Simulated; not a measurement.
Reactions of `C[NH][Ga]([SH])[Cl]`.

Isolated molecules relaxed with PBE0-D4/def2-TZVP; ΔE leaves out vibrations. CCSD(T)/CBS adds triple-zeta CCSD(T) − MP2 to the extrapolated MP2 energy (def2 sets, frozen cores). This one scheme is used for every species, atoms too. DFT in def2-TZVPP. No spin–orbit coupling; open shells (•) take unrestricted orbitals. Spin–orbit coupling would lower the free atoms: a little for C, Cl, S; clearly for Ga. For Ga outer-core shells are correlated without core-valence functions, so the limit isn't a true one: a few kJ/mol of doubt a bond, and 10 to 20 or more in all where bonds break to atoms. Scalar relativity is left out up to krypton. Each species was taken in one conformer, which may not be the lowest.

| reaction | CCSD(T)/CBS(def2) (kJ/mol) |
| --- | --- |
| `C[NH][Ga]([SH])[Cl]` + `CN[Si](O)(F)Cl` → `CN[Si](F)(Cl)OC` + `[NH2][Ga]([SH])[Cl]` | 14 |
| `C[NH][Ga]([SH])[Cl]` → C• + Cl• + Ga• + 5 H• + N• + S• | 3330 |
| `C[NH][Ga]([SH])[Cl]` + H–F → `[F][Ga]([SH])[Cl]` + CH₃NH₂ | ? |
| `C[NH][Ga]([SH])[Cl]` + H₂O → `[OH][Ga]([SH])[Cl]` + CH₃NH₂ | -10 |
| `C[NH][Ga]([SH])[Cl]` + HCl → `C[NH][Ga]([Cl])[Cl]` + H₂S | -27 |

Q: Fill in the missing values. (Best estimate.)

A: Computed: `C[NH][Ga]([SH])[Cl]` + H–F → `[F][Ga]([SH])[Cl]` + CH₃NH₂: -29.2 kJ/mol.

Largest T1 diagnostic: 0.013, for Ga•.

Wall-clock times of runs on species here: PBE0-D4/def2-TZVP relaxation (12 runs), 0.6 s to 2.3 min each. They ran on 2 to 4 threads of various AMD EPYC, Arm Neoverse and Intel Xeon processors (where recorded), plus one NVIDIA H100 GPU for one of the runs. Some shared hosts and GPUs; development build.
